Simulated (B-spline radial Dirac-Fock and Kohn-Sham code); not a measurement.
**Binding energies of Mt⁸⁹⁺**

System: Mt⁸⁹⁺ in the configuration [Ar] 3d2 (predicted ground configuration); nuclear rms radius 6.0196 fm (A = 277).

Model: ΔSCF Dirac-Fock with Breit, self-energy and vacuum polarisation, finite nucleus, configuration average. Program: an atomic code on a B-spline grid. Electron correlation is not included. Energies are counted from the vacuum level.

All terms are in eV, carry their sign (relaxation lowers the binding energy) and add up to the binding energy; ⟨r⟩ is the mean radius of the orbital in the initial state.

```
subshell  −ε (Koopmans)  relaxation    Gaunt  retardation  self-energy  vacuum polarisation  binding energy  ⟨r⟩ (bohr)
       K       187322.7      -55.00  -981.15        94.60      -715.98               237.70        185902.8       0.010
      L1        44334.2      -13.57  -131.95        10.94      -136.13                45.22         44108.7       0.042
      L2        43354.9      -18.80  -212.07        12.93       -27.88                10.34         43119.4       0.033
      L3        33932.0      -11.70  -114.39        29.61       -13.23                -1.01         33821.3       0.046
      M1        17075.7       -1.85   -33.50         3.59       -34.72                11.91               ?       0.108
      M2        16663.8       -2.50   -51.90         3.47        -8.52                 3.15         16607.5       0.099
      M3        14149.8       -1.49   -29.14         8.60        -4.75                -0.27         14122.8       0.119
    M4,5        13407.7       -1.95   -16.69         3.31         0.36                -0.29         13392.4       0.106
```

Question: Which binding energy belongs in the row of M1?

Answer: 17021.2 eV, the sum of the terms in that row (to rounding).

For the deepest level, K (1s), the Breit terms make up -0.477 % of the binding energy, QED -0.257 % and orbital relaxation -0.030 %.

Going to the tabulated ground configuration of the next ion removes an electron from M4,5 (3d), computed at 13392.4 eV. NIST lists 13700 ± 300 eV as the ionisation energy of this species (theoretical), +307.56 eV from the computed value. Where a p, d or f shell is open in either ion the computed value averages over both j values and all terms, while the table refers to the lowest levels; that difference holds spin-orbit splitting (largest in heavy or highly charged ions), term energies where several electrons share open shells, and correlation, and it can reach 10 % or more.
